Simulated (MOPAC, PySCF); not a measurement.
CH$_{8}$Si$_{3}$, SMILES `C/[SiH]=[SiH]\[SiH3]`, neutral singlet in the gas phase. 

Cartesian coordinates (Å):
SMILES: C/[SiH]=[SiH]\[SiH3]
```xyz
12

C     -2.0415    -0.6689     0.3544
Si    -1.2647     0.9602    -0.1240
Si     0.8016     1.1854    -0.6457
Si     2.2806    -0.4715    -0.0075
H     -1.2723    -1.4303     0.4917
H     -2.7385    -1.0087    -0.4152
H     -2.5963    -0.5649     1.2904
H     -2.2522     2.0332    -0.4037
H      1.3016     2.5506    -0.9424
H      3.1334    -0.0663     1.1429
H      3.1793    -0.8639    -1.1271
H      1.4690    -1.6550     0.3862
```
Charge 0, multiplicity 1.

All levels are single points at this geometry (PBE0-D3(BJ)/def2-TZVP); Pople sets use spherical d functions. Orbital energies aren't observables, and empty levels follow the basis.

SVWN5/6-31G* in PySCF gives HOMO (eV) = -4.92.

Problem. Estimate the HOMO (eV) from each of these levels: PBE0-D3(BJ)/def2-TZVP in PySCF; B3LYP/3-21G in PySCF; B3LYP/6-311+G** in PySCF; B3LYP/6-31G* in PySCF; HF/6-31G* in PySCF; HF/STO-3G in PySCF; PM3 in MOPAC; PM6 in MOPAC.

Solution. 
| level | HOMO (eV) |
|---|---|
| PBE0-D3(BJ)/def2-TZVP in PySCF | -5.75 |
| B3LYP/3-21G in PySCF | -5.58 |
| B3LYP/6-311+G** in PySCF | -5.58 |
| B3LYP/6-31G* in PySCF | -5.44 |
| HF/6-31G* in PySCF | -7.21 |
| HF/STO-3G in PySCF | -3.44 |
| PM3 in MOPAC | -7.69 |
| PM6 in MOPAC | -7.05 |
